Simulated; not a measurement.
Reactions of ClH5OSSi2, SMILES `O[SiH2][SiH](S)Cl`.

Gas-phase electronic energies from the program, PBE0-D4/def2-TZVP geometries. CCSD(T)/CBS is the MP2 limit (def2-TZVPP, def2-QZVPP) plus CCSD(T) − MP2 in def2-TZVPP, frozen cores. DFT in def2-TZVPP. def2 core potentials past Kr. For Cd outer-core shells are correlated without core-valence functions, which leaves a few kJ/mol of doubt a bond. Each species was taken in one conformer, which may not be the lowest.

```csv
reaction,ωB97X-V (eV)
`O[SiH2][SiH](S)Cl` + `CB(C)Cl` → `CB(Cl)[SiH2]O` + `C[SiH](S)Cl`,0.24
`O[SiH2][SiH](S)Cl` + `O[SiH2][SiH3]` → `O[SiH2]O[SiH2][SiH3]` + `S[SiH2]Cl`,-1.37
`O[SiH2][SiH](S)Cl` + `FCS[SiH3]` → `O[SiH2][SiH]([SiH3])Cl` + `FCSS`,1.42
`O[SiH2][SiH](S)Cl` + `FC(Cl)Cl` → `S[SiH](Cl)Cl` + `O[SiH2]C(F)Cl`,-1.57
`O[SiH2][SiH](S)Cl` + `CSC` → `CS[SiH2]O` + `C[SiH](S)Cl`,-1.29
`O[SiH2][SiH](S)Cl` + `BCCl` → `O[SiH2][SiH](Cl)Cl` + `BCS`,-0.46
`O[SiH2][SiH](S)Cl` + `C[SiH](N)Cl` → `O[SiH2][SiH2]S` + `N[SiH](Cl)CCl`,1.81
`O[SiH2][SiH](S)Cl` + `CNB(C)Cl` → `CN[SiH](S)Cl` + `CB(Cl)[SiH2]O`,0.93
`O[SiH2][SiH](S)Cl` + `[OH][Cd][OH]` → `O[SiH2][SiH](O)Cl` + `[OH][Cd][SH]`,-1.25
`O[SiH2][SiH](S)Cl` + `CC(O)=S` → `CC(=S)O[SiH2]O` + `S[SiH2]Cl`,-0.78
```

(1) Give the CCSD(T)/CBS values in the same order. (Best estimate.)

Largest T1 diagnostic: 0.017, for `[OH][Cd][OH]`.

Answers

(1) The calculation gave: 0.22, -1.40, 1.46, -1.62, -1.34, -0.46, 1.84, 0.93, -1.24, -0.83 eV.

Wall-clock times of runs on species here: PBE0-D4/def2-TZVP vibrational analysis (20 runs), 11 s to 3 min each. They ran on 2 to 4 threads of various AMD EPYC, Arm Neoverse and Intel Xeon processors (where recorded), plus one NVIDIA H100 GPU for one of the runs. Some shared hosts and GPUs; development build.
